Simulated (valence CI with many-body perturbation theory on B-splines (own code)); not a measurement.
Results of a calculation; reference values are marked as such.
Ladder of approximations for Og LXX

Level of theory: relativistic CI+MBPT: three valence electrons over a frozen Dirac-Fock core [Kr] 4d10, a basis of 8 s, 8 p, 9 d, 9 f, 6 g, 3 h, 2 i functions for each j, with the one-electron correlation potential Σ1 (screened to all orders), the two-electron term Σ2, the three-electron term Σ3, Breit, model QED; selected single and double excitations, second order for the rest, scaled by the run's own slope (own B-spline code, finite nucleus).

No measured spectrum was set against this ion. As an estimate, large intervals hold to a few tenths of a per cent, small ones and those within an open d or f shell to about a per cent. Core correlation moves these levels by up to 14000 cm⁻¹, and in measured spectra 5 to 20 % of such shifts remained as error; rates that hang on mixing are uncertain with them. Only levels of the ground parity were solved; by the run's estimate the other parity begins above the list, which can be wrong where configurations are misplaced. The start configuration was taken from a lighter ion of the sequence.

Each rung adds one term. CI alone is the Dirac-Coulomb CI over the frozen core; QED comes last and gives the full result, which names the levels. Energies are above (4f5/2^3) J=9/2 on the same rung, in cm⁻¹.

Levels are named by their leading jj configuration (3d3/2^4 stands for four electrons in 3d with j = 3/2), which in mixed levels can hold well under half, so a name can repeat and another be missing. Letters in brackets count levels of one name in rising energy.

```csv
Level,CI alone,+ Σ1,+ Σ2,+ Σ3,+ Breit,Full
(4f5/2^3) J=3/2,88473,88544,83210,83911,90395,90406
(4f5/2^3) J=5/2,148684,148815,142787,143114,150340,150372
(4f5/2^2 4f7/2) J=11/2 [a],463863,466129,469321,469464,456492,458145
(4f5/2^2 4f7/2) J=9/2 [a],507461,509750,511378,511212,500010,501657
(4f5/2^2 4f7/2) J=13/2,550293,552644,553810,553986,535049,536723
(4f5/2^2 4f7/2) J=5/2 [a],542309,544636,543506,543748,537662,539322
(4f5/2^2 4f7/2) J=7/2 [a],547954,550285,550287,550097,540744,542403
(4f5/2^2 4f7/2) J=3/2 [a],543967,546297,545069,546209,541416,543078
(4f5/2^2 4f7/2) J=15/2,594807,597187,596306,596554,573706,575378
(4f5/2^2 4f7/2) J=7/2 [b],591896,594281,591479,591706,586011,587692
(4f5/2^2 4f7/2) J=5/2 [b],612424,614800,609998,610725,606968,608627
(4f5/2^2 4f7/2) J=1/2,614368,616753,611836,613028,607661,609325
(4f5/2^2 4f7/2) J=3/2 [b],614275,616652,612106,613069,608308,609968
(4f5/2^2 4f7/2) J=11/2 [b],624623,627017,623506,624400,609661,611330
(4f5/2^2 4f7/2) J=9/2 [b],665860,668327,662452,662745,650703,652408
(4f5/2^2 4f7/2) J=7/2 [c],807082,809702,799263,799852,794693,796449
(4f5/2 4f7/2^2) J=13/2 [a],960709,965248,970738,970908,944454,947748
(4f5/2 4f7/2^2) J=9/2 [a],1007950,1012530,1016060,1015800,993898,997205
(4f5/2 4f7/2^2) J=15/2,1029220,1033840,1037280,1037540,1005390,1008720
(4f5/2 4f7/2^2) J=11/2 [a],1023650,1028240,1031880,1031500,1006520,1009830
(4f5/2 4f7/2^2) J=7/2 [a],1023320,1027920,1030400,1030140,1010980,1014290
(4f5/2 4f7/2^2) J=3/2 [a],1033270,1037880,1039560,1040650,1024280,1027590
(4f5/2 4f7/2^2) J=9/2 [b],1065290,1069910,1069410,1069880,1050700,1054010
(4f5/2 4f7/2^2) J=5/2 [a],1063470,1068110,1069470,1070020,1051610,1054930
(4f5/2 4f7/2^2) J=1/2,1084820,1089470,1088730,1090440,1074100,1077420
(4f5/2 4f7/2^2) J=11/2 [b],1096040,1100720,1100870,1101310,1075250,1078580
(4f5/2 4f7/2^2) J=13/2 [b],1100670,1105330,1106020,1107150,1077360,1080670
(4f5/2 4f7/2^2) J=17/2,1118580,1123260,1123140,1123560,1086370,1089690
(4f5/2 4f7/2^2) J=3/2 [b],1114360,1119040,1115790,1116730,1100400,1103720
(4f5/2 4f7/2^2) J=5/2 [b],1127150,1131830,1129600,1129720,1114710,1118020
(4f5/2 4f7/2^2) J=7/2 [b],1143970,1148610,1143670,1144150,1128250,1131520
```

Q: How does the ionisation energy move along the ladder, and which term matters most?

A: CI alone 4909.1, + Σ1 4913.3, + Σ2 4921.4, + Σ3 4921.4, + Breit 4918.3, + QED 4918.8 eV. The largest step is Σ2, 8.1 eV.

Run time: the calculation behind this took 90 s of wall time on one thread of Intel Xeon at 2.3 GHz. The host was shared with other jobs.
